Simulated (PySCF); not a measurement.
Gas-phase reaction: 4 Si(OH)₃OCH₃ + 2 H₂O + Si₂H₆ + C₂H₂ (acetylene) ⇌ 6 CH₃Si(OH)₃

Computed with PySCF and rigid-rotor harmonic-oscillator thermochemistry at 1 bar. † marks an energy on the PBE0/def2-TZVP geometry and frequencies; other levels use their own. MP2 freezes the core. 6-31G* has spherical d functions here. All species are closed-shell singlets. B3LYP is the form with VWN-RPA correlation. No R ln 2 is added for the mirror-image form of Si(OH)₃OCH₃, CH₃Si(OH)₃. Si(OH)₃OCH₃, CH₃Si(OH)₃: computed as isolated molecules; such fragments, hydroxides, amides, oligomers or adducts are transient or little studied in the gas. MP2 isn't extrapolated to the basis-set limit; its ΔH°(298 K) is -883.4 kJ in def2-SVP and -980.1 kJ in def2-TZVPP. The harmonic model lacks anharmonicity and excited electronic states, which grow with temperature; levels with a mode under 35 cm⁻¹ are left out. Internal rotation in Si(OH)₃OCH₃, Si₂H₆, CH₃Si(OH)₃ is treated as a harmonic vibration of one conformer, which makes the entropy rough.

ΔH° and ΔS° at 298 K: B3LYP/6-31G* -846 kJ, -229 J/K; B3LYP/def2-TZVP† -897 kJ, -250 J/K; BLYP/def2-TZVP† -860 kJ, -250 J/K; M06-2X/def2-TZVP† -942 kJ, -250 J/K; MP2/def2-SVP† -883 kJ, -250 J/K; MP2/def2-TZVPP† -980 kJ, -250 J/K.

Question: With the heat capacities included, give log10 K (1 bar) at 600, 800, 1200, 1800, 2500 K from B3LYP/6-31G*, B3LYP/def2-TZVP†, BLYP/def2-TZVP†, M06-2X/def2-TZVP†, MP2/def2-SVP†, MP2/def2-TZVPP†.

Answer: 
```json
[
 {"T (K)": "600", "B3LYP/6-31G*": "62.0", "B3LYP/def2-TZVP†": "65.3", "BLYP/def2-TZVP†": "62.1", "M06-2X/def2-TZVP†": "69.3", "MP2/def2-SVP†": "64.2", "MP2/def2-TZVPP†": "72.6"},
 {"T (K)": "800", "B3LYP/6-31G*": "43.8", "B3LYP/def2-TZVP†": "46.1", "BLYP/def2-TZVP†": "43.7", "M06-2X/def2-TZVP†": "49.1", "MP2/def2-SVP†": "45.2", "MP2/def2-TZVPP†": "51.5"},
 {"T (K)": "1200", "B3LYP/6-31G*": "25.8", "B3LYP/def2-TZVP†": "27.0", "BLYP/def2-TZVP†": "25.4", "M06-2X/def2-TZVP†": "29.0", "MP2/def2-SVP†": "26.4", "MP2/def2-TZVPP†": "30.6"},
 {"T (K)": "1800", "B3LYP/6-31G*": "14.0", "B3LYP/def2-TZVP†": "14.5", "BLYP/def2-TZVP†": "13.4", "M06-2X/def2-TZVP†": "15.8", "MP2/def2-SVP†": "14.1", "MP2/def2-TZVPP†": "16.9"},
 {"T (K)": "2500", "B3LYP/6-31G*": "7.4", "B3LYP/def2-TZVP†": "7.6", "BLYP/def2-TZVP†": "6.8", "M06-2X/def2-TZVP†": "8.5", "MP2/def2-SVP†": "7.3", "MP2/def2-TZVPP†": "9.3"}
]
```
